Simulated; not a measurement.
The gradient vanishes at this geometry of FH5O2Si2 (point group C1).

```xyz
10

O     -1.0802    -0.8989     1.3712
Si    -0.6847    -0.1863    -0.0554
O     -1.5348     1.2314    -0.1570
F     -1.1368    -1.1021    -1.3169
Si     1.6459     0.0415    -0.1250
H     -2.0047    -0.8239     1.6597
H     -1.6803     1.5885    -1.0471
H      2.0338     0.6897    -1.4174
H      2.3122    -1.2937    -0.0358
H      2.1102     0.9047     1.0037
```
Charge 0, spin multiplicity 1.

Problem. Is this stationary point a minimum or a saddle point for PBE/def2-TZVP, restricted? Give the evidence from the Hessian.

Solution. Minimum. Modes (cm⁻¹): 90, 131, 135, 203, 217, 281, 293, 337, 464, 500, 502, 740, 794, 816, 854, 888, 902, 909, 948, 2158, 2173, 2179, 3738, 3760.
